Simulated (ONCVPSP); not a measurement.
**Before and after: ONCV potential for thorium**

```json
{
 "Element": "thorium (Th)",
 "Generator": "ONCVPSP 4.0.1",
 "Type": "optimised norm-conserving Vanderbilt (ONCV)",
 "Functional": "PBE",
 "Relativity": "scalar-relativistic",
 "Frozen core": "[Xe] 4f14 5d10",
 "Valence charge": "12",
 "Reference configuration": "6s2 6p6 6d2 7s1 (charge +1)",
 "Partial waves": "6s+7s: rc 2.90 bohr, ncon 4, nbas 8, qcut 3.6 1/bohr, 2 projectors; 6p: rc 2.30 bohr, ncon 4, nbas 7, qcut 4.9 1/bohr, 3 projectors, debl 1.4 Ha; 6d: rc 2.95 bohr, ncon 4, nbas 9, qcut 2.7 1/bohr, 1 projector; f scattering state at 0.2 Ha: rc 2.60 bohr, ncon 4, nbas 7, qcut 4.6 1/bohr, 2 projectors, debl 0.8 Ha",
 "Local potential": "polynomial inside 2.15 bohr (lpopt 5, dvloc0 2 Ha)",
 "Core correction": "none"
}
```

In the f channel the program set the typed energies aside and used -0.360, 0.440 Ha.

All-electron outer shells of the reference configuration (PBE, scalar-relativistic, ld1.x):

```csv
shell,level (eV),outermost node (bohr),outermost maximum (bohr)
6s,-51.90,0.81,1.42
6p,-29.33,0.93,1.67
7s,-9.46,1.81,3.40
6d,-8.65,1.12,2.37
```

Change: s: qcut 4.9; p: qcut 6.7; d: qcut 3.7; f: qcut 6.2.

Cutoffs: the cutoffs (Ha) at which the residual kinetic energy of the hardest occupied pseudo-wave falls to 1 and 0.1 mHa per electron; they do not see the model core or the augmentation charge, which bear on the density cutoff. Errors are all-electron minus pseudo energies relative to the spin-unpolarised reference configuration.

Q: How do hardness, ghosts and transferability respond?

A: The potential gets neither clearly harder nor softer (9.7 Ha and 23 Ha → 13 Ha and 16 Ha); the p channel sets the loose cutoff, while the largest relative change is in s, which becomes harder; of the 4 tests that both files solve, the error grows in 1 and shrinks in 3 by more than 15 % and 0.3 meV (median size 2.9 → 1.3 meV); neither file shows a bound ghost.

| quantity | base | changed |
| --- | --- | --- |
| cutoff, loose | 9.7 Ha | 13 Ha |
| cutoff, tight | 23 Ha | 16 Ha |
| loose cutoff by channel | s 4.7 Ha, p 9.7 Ha, d 4.5 Ha | s 7.1 Ha, p 13 Ha, d 4.5 Ha |
| bound ghosts | none | none |
| GHOST(+) flags under 300 eV | none | none |
| error for 6s2 6p6 6d2 7s2, meV [ΔE -6.89 eV] | +0.6 | +1.0 |
| error for 6s2 6p6 6d2 7s0, meV [ΔE 12.18 eV] | -7.9 | -5.4 |
| error for 6s2 6p6 6d1 7s0, meV [ΔE 31.00 eV] | +3.0 | +1.7 |
| error for 6s2 6p6 6d2 7s0 7p1, meV [ΔE 4.01 eV] | -2.7 | -0.9 |
| s: phases at 2.94 bohr within 0.05 rad from the reference energy up to (Ha; the scan ends near 5) | 0.9 | 1.9 |
| p: phases at 2.34 bohr within 0.05 rad from the reference energy up to (Ha; the scan ends near 5) | to the end of the scan | to the end of the scan |
| d: phases at 2.99 bohr within 0.05 rad from the reference energy up to (Ha; the scan ends near 5) | 0.9 | 0.8 |
| f: phases at 2.64 bohr within 0.05 rad from the reference energy up to (Ha; the scan ends near 5) | 3.4 | 3.5 |

Base: The cutoffs count occupied waves only; projector 2 of the f channel, the hardest unoccupied one, needs 32 Ha at the loose tolerance.

Run times: two timed runs behind this needed 4.2 s of wall time each, on one thread (processor not recorded).
